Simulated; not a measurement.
`O[SiH2][SiH](F)Cl` + `CBC` → `CBC[SiH2]O` + `F[SiH2]Cl`  (formal exchange of groups at the Si–Si bond)

Gas-phase electronic energies from the program, PBE0-D4/def2-TZVP geometries. CCSD(T)/CBS is the MP2 limit (def2-TZVPP, def2-QZVPP) plus CCSD(T) − MP2 in def2-TZVPP, frozen cores. This one scheme is used for every species. DFT in def2-TZVPP. B3LYP here is the variant with VWN-RPA as its local correlation; programs differ in this. One conformer a species, not always the lowest.

`O[SiH2][SiH](F)Cl`:

```xyz
9

O     1.374   -1.136    0.972
Si    1.085    0.227    0.090
Si   -1.140    0.167   -0.664
F    -1.658    1.621   -1.075
Cl   -2.246   -0.470    0.954
H     0.741   -1.354    1.658
H     1.258    1.474    0.885
H     2.054    0.215   -1.032
H    -1.467   -0.744   -1.787
```

`CBC`:

Cartesian coordinates in Å:
```
C 0.846 -1.077 -0.182
B 0.282 0.367 -0.334
C -1.010 0.864 0.379
H 1.691 -0.992 0.520
H 1.280 -1.478 -1.102
H 0.151 -1.803 0.247
H 0.877 1.139 -1.041
H -0.961 1.905 0.706
H -1.357 0.232 1.200
H -1.797 0.842 -0.392
```

`CBC[SiH2]O`:

Cartesian coordinates in Å:
```
C -2.093 -0.598 -0.496
B -1.027 0.533 -0.628
C 0.040 0.824 0.451
Si 1.580 -0.189 0.155
O 2.626 0.201 1.371
H -2.054 -1.265 -1.365
H -3.094 -0.149 -0.539
H -2.026 -1.199 0.413
H -1.015 1.181 -1.642
H -0.276 0.537 1.461
H 0.396 1.859 0.452
H 1.269 -1.647 0.180
H 2.185 0.120 -1.171
H 3.492 -0.209 1.357
```

`F[SiH2]Cl`:

```xyz
5

F     0.973    1.241   -0.223
Si    0.045   -0.005    0.112
Cl   -1.068   -0.457   -1.532
H    -0.862    0.376    1.211
H     0.912   -1.155    0.432
```

```tsv
level	ΔE (kJ/mol)
r2SCAN-D4	-26.6
B3LYP-D4	-23.9
ωB97M-V	-34.6
PBE	-15.6
PBE0	-21.7
MP2/def2-TZVPP	-42.4
SCS-MP2/def2-TZVPP	-40.4
CCSD/CBS(def2)	-32.9
```

Task: What does CCSD(T)/CBS give? (Best estimate.)

Result: The calculation gave: -32.8 kJ/mol. The listed levels differ from it by 6.2, 8.9, -1.8, 17.2, 11.1, -9.6, -7.6, -0.1 kJ/mol.

Largest T1 diagnostic among the species: 0.012.

From PBE to PBE0 (25 % exact exchange), in def2-TZVPP and without D4, ΔE moves by −6.2 kJ/mol.

CCSD(T)/CBS has its own doubt, a few kJ/mol and more with outer-core shells, so smaller differences from it don't rank the levels.

Wall times of runs on species here (5 to 14 atoms): PBE0-D4/def2-TZVPP single point (4 runs), 2.5 to 4.8 s each on 2 to 4 threads; r2SCAN-D4/def2-TZVPP single point (4 runs), 3 to 6 s each on 2 to 4 threads; wB97M-V/def2-TZVPP single point (4 runs), 6 to 14 s each on 2 to 4 threads; CCSD(T)/def2-QZVPP single point, 14 s on one NVIDIA H100 GPU, with 2 threads; PBE0-D4/def2-TZVP relaxation (4 runs), 12 s to 2.4 min each on 2 to 4 threads; PBE0-D4/def2-TZVP vibrational analysis (3 runs), 21 s to 3 min each on 2 to 4 threads. They ran on various AMD EPYC and Arm Neoverse processors (where recorded). Some hosts and some GPUs were shared with other jobs. The program was a development build.
